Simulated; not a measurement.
Input file:

```yaml
crystal:
  periodic: [false, false, false]
  atoms:
    - { symbol: Al, position_ang: [-0.6837, -0.3281, -0.7973] }
    - { symbol: Si, position_ang: [0.1964, -0.5448, 1.7599] }
    - { symbol: S, position_ang: [-2.1408, -1.8573, -0.7214] }
    - { symbol: H, position_ang: [-1.1193, -1.2859, 0.6473] }
    - { symbol: C, position_ang: [0.3532, 1.1033, -1.7171] }
    - { symbol: H, position_ang: [1.5849, -0.9215, 1.4345] }
    - { symbol: H, position_ang: [-0.115, -1.2374, 3.0117] }
    - { symbol: H, position_ang: [0.2332, 0.8855, 2.1112] }
    - { symbol: H, position_ang: [-0.2195, 2.0345, -1.8126] }
    - { symbol: H, position_ang: [0.6329, 0.8036, -2.7363] }
    - { symbol: H, position_ang: [1.2776, 1.3482, -1.1799] }
magnetization:
  spin_polarized: true
basis:
  gaussian: { orbitals: "6-31G*" }
hamiltonian:
  xc: hf
relax:
  f_tol: 0.15
  max_steps: 25
  restrain:
    - { distance: [3, 1], at: 1.42, k: 30.0 }
    - { distance: [0, 1], at: 3.62, k: 30.0 }
    - { distance: [3, 2], at: 2.66, k: 30.0 }
output:
  orbitals: {}
```

Command:

```bash
$ dft run input.yaml --threads 2 --pin off --max-ram 3072MiB --backend cpu --events-out ev --progress --plain --runs-dir out
```

Hardware: 2 threads of Intel(R) Xeon(R) 6975P-C (Granite Rapids), with other jobs on the host.

**Question.** Roughly how long does this run take, and how much memory?

**Answer.** 11 s, with a peak of 0.23 GiB, for 7 ionic steps.
